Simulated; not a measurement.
All-electron atom: No88+ in [Ne] 3s2 3p2 (the NIST ground configuration). Method: Dirac Kohn-Sham, PBE, spin-unpolarised, spherical densities, point nucleus; open shells are shared between the two j in proportion to 2j + 1; computed with a radial shooting solver on a logarithmic mesh with Libxc functionals.

Radial electron density D(r) = 4 pi r^2 rho(r):

r (bohr),D(r) (e/bohr)
0.0008425,34.50
0.0009349,38.88
0.001046,44.11
0.00116,49.48
0.001287,55.36
0.00144,62.27
0.001598,69.23
0.001773,76.69
0.001983,85.24
0.0022,93.60
0.002442,102.3
0.002731,111.8
0.00303,120.8
0.003389,130.2
0.003761,138.6
0.004173,146.3
0.004668,153.6
0.005179,159.1
0.005747,163.0
0.006428,165.4
0.007132,165.7
0.007914,164.0
0.008852,160.3
0.009822,155.3
0.01099,148.9
0.01219,142.9
0.01353,137.5
0.01513,133.6
0.01679,132.5
0.01863,134.5
0.02083,140.1
0.02312,148.0
0.02586,158.0
0.02869,166.8
0.03184,172.9
0.03561,174.2
0.03951,168.8
0.04384,156.8
0.04904,137.4
0.05441,116.0
0.06038,94.53
0.06753,74.73
0.07494,61.64
0.08382,53.64
0.093,50.35
0.1032,48.46
0.1154,45.18
0.1281,39.53
0.1421,31.56
0.159,21.93
0.1764,13.80
0.1957,7.610
0.2189,3.415
0.2429,1.379
0.2717,0.4288
0.3015,0.1193
0.3345,0.02700
0.3741,0.004232
0.4151,0.0005845

D(r) has 2 maxima, at r = 0.00685, 0.0345 bohr, and minima at 0.0165 bohr, inside which lie 2.20 electrons.

Run time: the run behind this needed 0.06 s (wall time) on one thread (processor not recorded).
